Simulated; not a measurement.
Born–Oppenheimer molecular dynamics of ClH5MgOSi (9 atoms, charge 0, multiplicity 1). It starts at the highest image of a converged band, a first-order saddle point between two minima.

Theory: RKS B3LYP-D4/def2-SVP.

| Item | Value |
| --- | --- |
| ensemble | NVE (velocity Verlet) |
| time step | 0.5 fs |
| steps asked | 200 |
| starting velocities drawn for | 300 K |
| seed | 5409 |

Frames 0.5 fs apart, positions in Å, forces in eV/Å.

Velocities at 65.0 fs (Å/ps):

```
Mg -7.02 -5.54 4.50
O -10.02 -5.87 2.32
Cl 1.76 1.10 -1.18
H 55.15 6.89 -20.89
Si 6.92 6.11 -2.79
H 11.32 28.08 16.18
H -9.63 51.15 14.00
H 16.92 -25.39 -12.21
H -0.17 -42.86 -23.32
```

```xyz
9
Properties=species:S:1:pos:R:3:forces:R:3 time_fs=65.0 energy_less_start_eV=-0.695 T=1068
Mg -1.415 -0.915 -0.536 -0.38 -0.24 -0.19
O -1.472 -1.339 1.231 -0.16 0.34 -0.02
Cl -2.151 -1.194 -2.645 0.34 0.20 0.39
H 1.933 -0.001 -0.974 0.15 -1.15 -0.16
Si 1.511 1.141 -0.202 -0.45 0.10 0.84
H -2.175 -1.129 1.864 0.34 -0.14 -0.14
H 1.888 2.206 -1.096 0.41 1.07 -0.13
H 1.908 1.133 1.244 0.31 0.11 -0.40
H 0.033 1.213 -0.120 -0.55 -0.29 -0.19
9
Properties=species:S:1:pos:R:3:forces:R:3 time_fs=65.5 energy_less_start_eV=-0.732 T=1109
Mg -1.419 -0.918 -0.534 -0.38 -0.24 -0.21
O -1.477 -1.342 1.232 -0.17 0.35 0.01
Cl -2.150 -1.193 -2.645 0.34 0.20 0.40
H 1.961 0.002 -0.985 0.08 -0.90 -0.04
Si 1.514 1.144 -0.203 -0.34 0.00 0.50
H -2.169 -1.115 1.872 0.35 -0.15 -0.15
H 1.883 2.233 -1.089 0.33 0.88 0.01
H 1.917 1.121 1.238 0.28 0.14 -0.34
H 0.032 1.192 -0.132 -0.49 -0.28 -0.17
9
Properties=species:S:1:pos:R:3:forces:R:3 time_fs=66.0 energy_less_start_eV=-0.766 T=1146
Mg -1.422 -0.921 -0.532 -0.38 -0.24 -0.23
O -1.482 -1.345 1.234 -0.16 0.35 0.02
Cl -2.150 -1.193 -2.646 0.34 0.20 0.41
H 1.989 0.001 -0.996 0.00 -0.62 0.08
Si 1.518 1.147 -0.205 -0.23 -0.08 0.13
H -2.162 -1.102 1.880 0.33 -0.15 -0.15
H 1.880 2.262 -1.082 0.24 0.66 0.16
H 1.926 1.109 1.230 0.26 0.16 -0.26
H 0.030 1.169 -0.145 -0.40 -0.27 -0.15
9
Properties=species:S:1:pos:R:3:forces:R:3 time_fs=66.5 energy_less_start_eV=-0.792 T=1175
Mg -1.426 -0.924 -0.529 -0.38 -0.24 -0.26
O -1.488 -1.347 1.235 -0.14 0.35 0.01
Cl -2.148 -1.192 -2.646 0.34 0.20 0.42
H 2.017 0.000 -1.006 -0.10 -0.34 0.21
Si 1.521 1.150 -0.206 -0.14 -0.15 -0.25
H -2.154 -1.088 1.887 0.31 -0.15 -0.13
H 1.877 2.292 -1.075 0.16 0.41 0.32
H 1.937 1.097 1.222 0.24 0.19 -0.18
H 0.027 1.146 -0.157 -0.28 -0.26 -0.14
9
Properties=species:S:1:pos:R:3:forces:R:3 time_fs=67.0 energy_less_start_eV=-0.808 T=1193
Mg -1.430 -0.926 -0.527 -0.38 -0.23 -0.28
O -1.493 -1.350 1.236 -0.10 0.34 -0.01
Cl -2.148 -1.192 -2.647 0.34 0.19 0.42
H 2.044 -0.003 -1.016 -0.20 -0.07 0.33
Si 1.524 1.153 -0.207 -0.07 -0.21 -0.62
H -2.146 -1.076 1.894 0.27 -0.15 -0.10
H 1.874 2.324 -1.067 0.07 0.16 0.46
H 1.947 1.085 1.214 0.22 0.21 -0.10
H 0.024 1.122 -0.170 -0.15 -0.23 -0.12
9
Properties=species:S:1:pos:R:3:forces:R:3 time_fs=67.5 energy_less_start_eV=-0.813 T=1198
Mg -1.433 -0.929 -0.525 -0.37 -0.23 -0.30
O -1.498 -1.353 1.237 -0.06 0.32 -0.03
Cl -2.147 -1.191 -2.647 0.33 0.19 0.43
H 2.072 -0.005 -1.026 -0.30 0.17 0.44
Si 1.528 1.156 -0.209 -0.01 -0.25 -0.96
H -2.137 -1.063 1.901 0.22 -0.13 -0.05
H 1.872 2.356 -1.058 0.00 -0.08 0.59
H 1.958 1.075 1.205 0.19 0.22 -0.01
H 0.020 1.098 -0.184 -0.01 -0.20 -0.10
9
Properties=species:S:1:pos:R:3:forces:R:3 time_fs=68.0 energy_less_start_eV=-0.806 T=1191
Mg -1.437 -0.932 -0.523 -0.37 -0.23 -0.32
O -1.503 -1.355 1.238 -0.01 0.30 -0.07
Cl -2.146 -1.190 -2.648 0.33 0.19 0.44
H 2.098 -0.007 -1.034 -0.39 0.39 0.53
Si 1.531 1.159 -0.210 0.03 -0.29 -1.25
H -2.127 -1.051 1.907 0.17 -0.12 -0.01
H 1.869 2.388 -1.047 -0.07 -0.31 0.69
H 1.970 1.064 1.196 0.17 0.24 0.07
H 0.016 1.073 -0.197 0.14 -0.16 -0.08
9
Properties=species:S:1:pos:R:3:forces:R:3 time_fs=68.5 energy_less_start_eV=-0.792 T=1175
Mg -1.441 -0.935 -0.521 -0.37 -0.23 -0.34
O -1.508 -1.358 1.239 0.02 0.28 -0.10
Cl -2.144 -1.190 -2.648 0.33 0.19 0.44
H 2.124 -0.009 -1.041 -0.47 0.57 0.60
Si 1.534 1.162 -0.212 0.05 -0.31 -1.49
H -2.117 -1.039 1.914 0.13 -0.10 0.04
H 1.867 2.418 -1.035 -0.13 -0.52 0.77
H 1.982 1.054 1.188 0.14 0.25 0.14
H 0.012 1.048 -0.211 0.28 -0.12 -0.06
9
Properties=species:S:1:pos:R:3:forces:R:3 time_fs=69.0 energy_less_start_eV=-0.773 T=1154
Mg -1.445 -0.938 -0.519 -0.37 -0.23 -0.36
O -1.513 -1.361 1.240 0.05 0.26 -0.12
Cl -2.143 -1.189 -2.648 0.33 0.18 0.45
H 2.148 -0.008 -1.046 -0.53 0.72 0.64
Si 1.538 1.165 -0.214 0.06 -0.34 -1.68
H -2.107 -1.028 1.920 0.10 -0.09 0.07
H 1.864 2.448 -1.021 -0.18 -0.70 0.82
H 1.995 1.045 1.180 0.11 0.25 0.21
H 0.009 1.023 -0.225 0.42 -0.07 -0.03
9
Properties=species:S:1:pos:R:3:forces:R:3 time_fs=69.5 energy_less_start_eV=-0.752 T=1131
Mg -1.448 -0.941 -0.517 -0.36 -0.23 -0.38
O -1.518 -1.363 1.242 0.07 0.25 -0.12
Cl -2.142 -1.188 -2.649 0.33 0.18 0.45
H 2.171 -0.006 -1.050 -0.59 0.84 0.66
Si 1.541 1.168 -0.215 0.07 -0.36 -1.81
H -2.096 -1.016 1.927 0.08 -0.08 0.09
H 1.861 2.476 -1.005 -0.22 -0.86 0.85
H 2.007 1.037 1.172 0.08 0.26 0.26
H 0.007 0.997 -0.238 0.54 -0.01 0.00
9
Properties=species:S:1:pos:R:3:forces:R:3 time_fs=70.0 energy_less_start_eV=-0.733 T=1110
Mg -1.452 -0.944 -0.515 -0.36 -0.23 -0.40
O -1.523 -1.366 1.243 0.07 0.24 -0.11
Cl -2.141 -1.188 -2.649 0.32 0.18 0.46
H 2.193 -0.003 -1.052 -0.63 0.93 0.67
Si 1.545 1.171 -0.217 0.08 -0.37 -1.88
H -2.086 -1.005 1.934 0.07 -0.08 0.10
H 1.857 2.502 -0.987 -0.25 -0.98 0.86
H 2.020 1.029 1.165 0.04 0.27 0.29
H 0.007 0.972 -0.253 0.65 0.04 0.02
9
Properties=species:S:1:pos:R:3:forces:R:3 time_fs=70.5 energy_less_start_eV=-0.718 T=1094
Mg -1.456 -0.947 -0.513 -0.36 -0.23 -0.42
O -1.528 -1.368 1.244 0.05 0.25 -0.08
Cl -2.140 -1.187 -2.649 0.32 0.17 0.46
H 2.213 0.004 -1.053 -0.66 0.99 0.65
Si 1.548 1.173 -0.220 0.08 -0.39 -1.89
H -2.075 -0.994 1.941 0.09 -0.09 0.08
H 1.852 2.526 -0.967 -0.27 -1.08 0.85
H 2.033 1.021 1.158 0.00 0.27 0.31
H 0.008 0.946 -0.266 0.74 0.10 0.05
```

Of the whole run (100 fs, mean temperature of the second half 1125 K): The conserved energy stayed within 0.12 meV per atom of its start (net change 0.055 meV per atom), so the integration is sound. The system heated up, since it started high on the potential surface and ran downhill. A run of 0.1 ps of so small a system gives no equilibrium averages. The orbitals stay closed-shell, which can raise the energy where a bond breaks towards radicals; this wasn't checked here.

The run took 6.5 min on 2 threads of Arm Neoverse V2, with other jobs on the host, peak memory 0.18 GiB.
